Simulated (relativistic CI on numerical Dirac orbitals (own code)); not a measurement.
# Line list: Electric-dipole lines, Es LXII

Method of calculation: Dirac-Coulomb-Breit CI, separate exchange-only KLI orbitals for each configuration, model QED (radiative potential, 1s self-energy scaled to tabulated hydrogen-like ionisation energies), unscaled Slater integrals (own radial code, finite nucleus).

CI space (outside the closed core [Ar] 3d10): 4s2.4p6.4d2, 4s2.4p6.4d.4f, 4s2.4p5.4d3, 4s2.4p5.4d2.4f, 4s.4p6.4d3, 4s.4p6.4d2.4f, 4s2.4p6.4f.5s, 4s2.4p6.4d.5s, 4s2.4p6.4d.5p, 4s2.4p6.4d.5d, 4s2.4p5.4d2.5s, 4s2.4p6.4d.5f, 4s2.4p6.4d.5g, 4s2.4p6.5s.5p, 4s.4p6.4d2.5s, 4s2.4p6.4d.6s, 4s2.4p6.4d.6d, 4s2.4p6.4d.6g, 4s2.4p6.4f2, 4s2.4p5.4f3, 4s.4p6.4f3, 4p6.4d4, 4p5.4d5, 4p5.4d4.4f, 4s2.4p6.4f.5p, 4s2.4p5.4f2.5p, 4s.4p6.4f2.5p, 4s2.4p6.5s2, 4s2.4p5.4f.5s2, 4s.4p6.4f.5s2, 4s2.4p6.5p2, 4s2.4p5.4f.5p2, 4s.4p6.4f.5p2, 4p6.4d3.5s, 4p5.4d4.5s, 4p5.4d3.4f.5s, 4s.4p6.4d.5s2, 4s.4p5.4d.4f.5s2, 4p6.4d.4f.5s2. Double excitations out of closed p, d and f shells are left out; levels of such configurations are missing from the list, as are those of other unlisted configurations, and high levels can miss mixing partners. These lack a partner that the ground configuration has and come out too high: 4s2.4p5.4d2.5s, 4s.4p6.4d2.5s.

```csv
λ vac (Å),Lower,Upper,A (s⁻¹),log gf,S velocity/length
16.581,4s2.4p6.4d2 3F_2 [1],4s2.4p5.4d3 3D°_1 [201],1.90e+13,0.37,0.88
16.617,4s2.4p6.4d2 3F_3 [3],4s2.4p5.4d3 3D°_2 [348],5.96e+12,0.09,0.85
16.627,4s2.4p6.4d2 3F_3 [3],4s2.4p5.4d3 1G°_4 [345],4.90e+12,0.26,0.87
16.727,4s2.4p6.4d2 3P_2 [4],4s2.4p5.4d3 3S°_1 [350],1.70e+13,0.33,0.86
16.727,4s2.4p6.4d2 3P_2 [4],4s2.4p5.4d3 1F°_3 [349],4.87e+12,0.15,0.83
16.777,4s2.4p6.4d2 3F_3 [3],4s2.4p5.4d3 3F°_3 [334],6.03e+12,0.25,0.89
16.784,4s2.4p6.4d2 1G_4 [6],4s2.4p5.4d3 1F°_3 [349],1.32e+13,0.59,0.91
16.808,4s2.4p6.4d2 3P_1 [5],4s2.4p5.4d3 3D°_2 [348],1.27e+13,0.43,0.86
16.820,4s2.4p6.4d2 1G_4 [6],4s2.4p5.4d3 1G°_4 [345],1.83e+13,0.84,0.84
16.896,4s2.4p6.4d2 3F_3 [3],4s2.4p5.4d3 3D°_2 [325],1.11e+13,0.38,0.90
16.900,4s2.4p6.4d2 3P_0 [2],4s2.4p5.4d3 3D°_1 [201],8.13e+12,0.02,0.82
16.915,4s2.4p6.4d2 3P_2 [4],4s2.4p5.4d3 3F°_3 [334],5.62e+12,0.23,0.89
17.228,4s2.4p6.4d2 3F_2 [1],4s2.4p5.4d3 3F°_2 [152],1.17e+13,0.42,0.88
17.437,4s2.4p6.4d2 3F_3 [3],4s2.4p5.4d3 3H°_4 [309],3.45e+12,0.15,0.87
17.563,4s2.4p6.4d2 3F_3 [3],4s2.4p5.4d3 5G°_3 [301],2.89e+12,-0.03,0.86
17.619,4s2.4p6.4d2 1G_4 [6],4s2.4p5.4d3 3I°_5 [312],3.90e+12,0.30,0.86
29.083,4s2.4p6.4d2 3F_2 [1],4s2.4p6.4d.4f 3G°_3 [45],6.44e+12,0.76,0.88
29.591,4s2.4p6.4d2 3F_3 [3],4s2.4p6.4d.4f 3F°_3 [83],2.78e+12,0.41,0.84
29.647,4s2.4p6.4d2 3F_3 [3],4s2.4p6.4d.4f 3G°_4 [82],2.90e+12,0.54,0.89
29.666,4s2.4p6.4d2 3P_0 [2],4s2.4p5.4d3 3P°_1 [48],2.82e+12,0.05,0.87
29.780,4s2.4p6.4d2 3P_2 [4],4s2.4p6.4d.4f 3D°_2 [84],3.35e+12,0.35,0.85
29.798,4s2.4p6.4d2 3P_1 [5],4s2.4p6.4d.4f 3P°_1 [86],3.68e+12,0.17,0.86
30.023,4s2.4p6.4d2 3P_2 [4],4s2.4p6.4d.4f 3F°_3 [83],2.46e+12,0.37,0.86
30.266,4s2.4p6.4d2 1G_4 [6],4s2.4p6.4d.4f 3G°_4 [82],2.37e+12,0.47,0.80
30.287,4s2.4p6.4d2 1G_4 [6],4s2.4p6.4d.4f 3G°_5 [81],3.13e+12,0.68,0.91
30.508,4s2.4p6.4d2 3F_2 [1],4s2.4p6.4d.4f 3F°_2 [37],3.59e+12,0.40,0.85
30.615,4s2.4p5.4d3 3H°_6 [23],4s2.4p5.4d2.4f 3I_7 [207],2.66e+12,0.75,0.91
30.734,4s2.4p5.4d3 3F°_3 [13],4s2.4p5.4d2.4f 3F_3 [123],1.93e+12,0.28,0.85
30.798,4s2.4p5.4d3 3D°_2 [10],4s2.4p5.4d2.4f 3F_3 [117],2.12e+12,0.33,0.96
30.875,4s2.4p5.4d3 3I°_7 [50],4s2.4p5.4d2.4f 3K_8 [353],2.35e+12,0.76,0.88
30.898,4s2.4p5.4d3 3G°_5 [19],4s2.4p5.4d2.4f 3I_6 [196],1.95e+12,0.56,0.92
31.664,4s2.4p6.4d.4f 3G°_3 [45],4s2.4p6.4f2 3H_4 [322],4.86e+12,0.82,0.78
31.984,4s2.4p6.4d2 3F_4 [7],4s2.4p5.4d3 3D°_3 [99],2.81e+12,0.48,0.81
32.071,4s2.4p6.4d2 3F_3 [3],4s2.4p5.4d3 3D°_2 [75],1.99e+12,0.19,0.82
32.129,4s2.4p6.4d2 1G_4 [6],4s2.4p5.4d3 1F°_3 [77],3.10e+12,0.53,0.84
32.417,4s2.4p6.4d2 3F_4 [7],4s2.4p5.4d3 3F°_4 [98],3.70e+12,0.72,0.77
32.422,4s2.4p6.4d2 3P_2 [4],4s2.4p5.4d3 3S°_1 [76],2.28e+12,0.03,0.75
32.705,4s2.4p6.4d2 3F_2 [1],4s2.4p5.4d3 3D°_1 [35],2.61e+12,0.10,0.78
33.217,4s2.4p6.4d2 3F_3 [3],4s2.4p5.4d3 3F°_3 [68],1.02e+12,0.07,0.72
33.218,4s2.4p6.4d2 1G_4 [6],4s2.4p5.4d3 3F°_4 [74],1.74e+12,0.41,0.70
33.233,4s2.4p6.4d2 1D_2 [8],4s2.4p5.4d3 3P°_2 [97],2.67e+12,0.34,0.84
33.237,4s2.4p6.4d2 1D_2 [8],4s2.4p5.4d3 3D°_3 [96],1.37e+12,0.20,0.84
33.431,4s2.4p6.4d2 3P_1 [5],4s2.4p5.4d3 3D°_2 [73],1.41e+12,0.07,0.76
34.186,4s2.4p6.4d2 3F_4 [7],4s2.4p6.4d.4f 3G°_5 [95],2.14e+12,0.62,0.89
34.543,4s2.4p6.4d2 3F_3 [3],4s2.4p5.4d3 3G°_4 [61],6.20e+11,0.00,0.74
```

Terms are leading LS components. Brackets give the number of a level in order of energy, since labels repeat. The list gives strong lines, with weight on those to low levels, among the lowest 400 of 7480 levels, so that lines to higher ones, which can be the strongest, are missing. Levels whose partners in the same complex of configurations lie outside the list can be far off, and so can their lines. Rates are taken at the computed energies, electric ones in the length gauge. A velocity-to-length ratio far from 1 marks an uncertain rate.

At this charge energies of transitions that change n are usually good to better than 1 %, and those within a shell (Δn = 0) to a few per cent.

LS names give the leading component of a level, which can be under half, so a name can repeat, a term be missing and a line seem to break the LS rules.

Run time: the calculation behind this took 16 s of wall time on one thread of Arm Neoverse V1. The host was shared with other jobs, which can slow a run.
